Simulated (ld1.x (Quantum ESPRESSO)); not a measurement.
## Building the ultrasoft potential for Te (PBE, scalar-relativistic).

ld1.x (Quantum ESPRESSO) 7.5 input, shortened:

```
&input
   title='Te', zed=52., rel=1, dft='PBE', iswitch=3,
   config='[Kr] 4d10 4f-2 5s2 5p4'
 /
 &inputp
   pseudotype=3, tm=.true., lloc=-1, rcloc=1.10,
   nlcc=.true., new_core_ps=.true., rcore=0.70
 /
8
5S  1  0   2.00   0.00  1.50  1.85  0.0
5S  1  0   0.00  -0.70  1.50  1.85  0.0
5P  2  1   4.00   0.00  1.45  2.05  0.0
5P  2  1   0.00   1.20  1.45  2.05  0.0
4D  3  2  10.00   0.00  1.05  1.15  0.0
4D  3  2   0.00   0.35  1.05  1.15  0.0
4F  4  3  -2.00   0.10  1.25  1.70  0.0
4F  4  3  -2.00   0.40  1.25  1.70  0.0
 &test
   configts(1)='4d10 5s2 5p4'
 /
```

All-electron outer shells of the reference configuration (PBE, scalar-relativistic, ld1.x):

```tsv
shell	level (eV)	outermost node (bohr)	outermost maximum (bohr)
4s	-164.39	0.38	0.70
4p	-114.41	0.38	0.74
4d	-41.65	0.36	0.81
5s	-15.11	0.91	1.80
5p	-5.95	1.00	2.17
```

Calculated quality:

```
Cutoffs needed                            : 110 Ry and 200 Ry (the cutoffs (Ry, on a coarse ladder) from which the occupation-weighted sum of valence levels, in a spherical-Bessel basis at the reference potential, stays within 10 and 1 mRy of its value at 400 Ry)
Ghost test                                : ghost states, extra bound levels that the all-electron valence spectrum of the same l lacks: s at -416.3 eV, p at -65.2 eV; a true bound ghost makes a file unfit for plane-wave use (spherical-Bessel basis up to 400 Ry, 20 bohr box)
Largest excitation error                  : -25 meV (all-electron minus pseudo) for 4d10 5s2 5p1, out of 7 test configurations
Lowest eigenvalue of the overlap operator : 0.21 (s channel)
```

Generation and tests took about 2.9 s on one core of a shared server CPU.
